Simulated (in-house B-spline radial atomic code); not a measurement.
Spin-orbit splittings of orbital energies (j = l + 1/2 less j = l - 1/2) and ratios of mean radii (lower j over upper j) along the 43-electron series, configuration [Kr] 4d7. Computed with a B-spline radial code for spherical atoms: Dirac-Hartree-Fock, average of the configuration, finite nuclei.

```tsv
ion	Z	splitting of 3d (eV)	radius ratio of 3d	splitting of 4p (eV)	radius ratio of 4p	splitting of 3p (eV)	radius ratio of 3p
Hg37+	80	94.41	0.97218	132.81	0.93992	445.34	0.91819
Tl38+	81	100.23	0.97146	142.26	0.9383	474.14	0.9159
Pb39+	82	106.31	0.97073	152.25	0.93665	504.49	0.91357
Bi40+	83	112.68	0.96999	162.81	0.93495	536.47	0.91119
Po41+	84	119.33	0.96924	173.96	0.93322	570.16	0.90876
At42+	85	?	?	?	?	?	?
Rn43+	86	133.53	0.9677	198.18	0.92962	642.97	0.90373
Fr44+	87	141.1	0.96692	211.3	0.92776	682.28	0.90113
Ra45+	88	148.99	0.96612	225.14	0.92586	723.65	0.89848
Ac46+	89	157.22	0.96532	239.74	0.92391	767.18	0.89577
Th47+	90	165.79	0.9645	255.13	0.92192	812.95	0.893
Pa48+	91	174.71	0.96367	271.36	0.91988	861.12	0.89016
U49+	92	184	0.96283	288.44	0.91779	911.74	0.88727
Np50+	93	?	?	?	?	?	?
Pu51+	94	203.7	0.96112	325.42	0.91345	1020.98	0.88127
Am52+	95	?	?	?	?	?	?
Cm53+	96	224.99	0.95937	366.44	0.9089	1141.78	0.875
```

(1) Fill in the row of At42+.

(2) Fill in the row of Np50+.

(3) Fill in the row of Am52+.

(4) With what power of Z does the column «splitting of 4p (eV)» change over this range?

Results:

(1) splitting of 3d (eV): 126.28; radius ratio of 3d: 0.96848; splitting of 4p (eV): 185.74; radius ratio of 4p: 0.93144; splitting of 3p (eV): 605.64; radius ratio of 3p: 0.90627.

(2) splitting of 3d (eV): 193.66; radius ratio of 3d: 0.96198; splitting of 4p (eV): 306.46; radius ratio of 4p: 0.91564; splitting of 3p (eV): 965.02; radius ratio of 3p: 0.8843.

(3) splitting of 3d (eV): 214.14; radius ratio of 3d: 0.96025; splitting of 4p (eV): 345.39; radius ratio of 4p: 0.91121; splitting of 3p (eV): 1079.85; radius ratio of 3p: 0.87817.

(4) A fit of the logarithm of its size against log Z from Z = 80 to 96 has slope 5.56. An unscreened hydrogenic electron would give 4 at low Z; screening and relativity both raise the apparent power.

Timing: 17 timed runs behind this needed 0.45 to 1.1 s of wall time each (median 0.62 s), on one thread (processor not recorded).
